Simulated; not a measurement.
Input:

Input:
```yaml
crystal:
  periodic: [false, false, false]
  atoms:
    - {symbol: Sn, position_ang: [-0.51673960, -0.10948476, 0.41722475]}
    - {symbol: O, position_ang: [0.86001969, 0.31706880, -0.79175868]}
    - {symbol: O, position_ang: [-2.00896378, -0.00712035, 1.33146526]}
    - {symbol: H, position_ang: [1.68293666, -0.18189820, -0.98557864]}
basis:
  gaussian:
    orbitals: def2-TZVP
hamiltonian:
  xc: b3lyp
  dispersion: d3bj
total_charge: 1
relax: {f_tol: 0.002, max_steps: 150}
```

Question: Predict the final energy.

Answer: -365.12584 Eh (B3LYP-D3(BJ)/def2-TZVP). The basis has 118 functions.

It need not be the lowest isomer of its formula.
